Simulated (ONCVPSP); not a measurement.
Hardness and transferability of assorted potentials

Generated with ld1.x 7.5 (TM, RRKJ, ultrasoft, PAW), atompaw 4.2 or ONCVPSP 4.0.1. The cutoff is in Ry: for ld1.x and atompaw files where the sum of valence levels is converged to 10 mRy in a Bessel basis, for ONCV files where the hardest occupied wave has 1 mHa per electron of residual kinetic energy. The error is the largest all-electron minus pseudo excitation energy over each file’s own test configurations (ionisations up to +4, promotions, holes and added fractions of an electron), all of which were solved. The labels leave out finer settings (local radius, basis sizes, second energies), which also bear on the numbers. Spin-polarised tests are not counted. The rows are a selection from randomly drawn settings: files with unsolved tests, undetermined cutoffs or missed reference levels are left out.

A true bound ghost makes a file unfit for plane-wave use even where its test errors are small: the radial tests pick states by their node count and pass the ghost by.

| element | potential | cutoff (Ry) | largest error (meV) | bound ghosts |
| --- | --- | --- | --- | --- |
| Mg | ONCV, PW91, scalar-relativistic, rc 1.40/1.30 (sp), local smoothed, core correction yes, reference 2s2 2p6 3s1.5 3p0.5, qcut 8.4/12.2, projectors 2/2 | 104 | +408 | none |
| S | ONCV, LDA (Perdew-Zunger), scalar-relativistic, rc 1.30/1.08 (sp), local smoothed, core correction no, reference 3s2 3p4, qcut 4.3/5, projectors 2/2 | 306 | +94 | p |
| Ti | ONCV, PBE, scalar-relativistic, rc 1.95/1.15/2.50 (spd), local smoothed, core correction no, reference 3s2 3p6 3d2 4s2, qcut 6/8/6.3, projectors 2/1/1 | 38 | +231 | none |
| Se | ONCV, LDA (Perdew-Wang 92), fully relativistic, rc 1.60/1.05/0.85 (spd), local smoothed, core correction no, reference 3p6 3d10 4s2 4p4, qcut 4.9/14/17.7, projectors 2/2/2 | 286 | -35 | none |
| Se | ONCV, PBE, scalar-relativistic, rc 1.65/1.90 (sp), local smoothed, core correction yes, reference 4s2 4p4, qcut 4.1/3.9, projectors 3/2 | 49 | -41 | none |
| Ru | ONCV, PBE, fully relativistic, rc 2.00/1.25/1.55 (spd), local smoothed, core correction yes, reference 4s2 4p6 4d6 5s2, qcut 7.6/6.9/5.2, projectors 2/2/2 | 126 | -13 | none |
| Cs | ONCV, PBEsol, fully relativistic, rc 2.40/2.60/2.85 (spd), local smoothed, core correction no, reference 5s2 5p6 6s1, qcut 4.8/6.7/3.3, projectors 3/1/3 | 20 | +5.7 | none |
| Po | ONCV, PBE, scalar-relativistic, rc 1.40/1.65/1.45/1.75 (spdf), local smoothed, core correction yes, reference 5s2 5p6 5d10 6s1.75 6p4.25, qcut 9.8/8.3/10.3/5.9, projectors 3/2/2/1 | 76 | -13 | none |

(1) Fill in the row for Am: ONCV, LDA (Perdew-Wang 92), scalar-relativistic, rc 2.50/2.50/2.10/1.80 (spdf), local smoothed, core correction yes, reference 5f7 6s2 6p6 7s1.5 7p0.5, qcut 4.1/5.2/4.6/9.5, projectors 3/2/2/2.

Results:

(1) cutoff 76 Ry, largest error +65 meV, bound ghosts: none.

Timing: 9 timed runs behind this took 2.1 to 9.7 s of wall time each (median 6.7 s), on one thread (processor not recorded).
